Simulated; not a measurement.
Consider the substitution at a C–S bond: `CS[SiH](F)S` + `C[NH][SnH2][OH]` → `C[N](C)[SnH2][OH]` + `F[SiH](S)S`.

Computed with an electronic-structure code on PBE0-D4/def2-TZVP structures; ΔE is electronic, products minus reactants. CCSD(T)/CBS is the MP2 limit (def2-TZVPP, def2-QZVPP) plus CCSD(T) − MP2 in def2-TZVPP, frozen cores. Elements past krypton have def2 core potentials. For Sn outer-core shells are correlated without core-valence functions, which leaves a few kJ/mol of doubt a bond. One conformer a species, not always the lowest.

```tsv
species	CCSD(T)/CBS(def2) energy (Eh)
`CS[SiH](F)S`	-1225.60997
`C[NH][SnH2][OH]`	-386.16756
`C[N](C)[SnH2][OH]`	-425.41761
`F[SiH](S)S`	-1186.35252
```

(1) Work out ΔE.

Largest T1 diagnostic among the species: 0.013.

Results:

(1) ΔE = (-425.41761) + (-1186.35252) − (-1225.60997) − (-386.16756) = 0.00740 Eh = +19.4 kJ/mol.

Wall-clock times of runs on species here: PBE0-D4/def2-TZVP vibrational analysis (2 runs), 1.8 to 2.7 min each. They ran on 2 to 4 threads of Arm Neoverse V1 or Arm Neoverse V2. Shared hosts; development build.
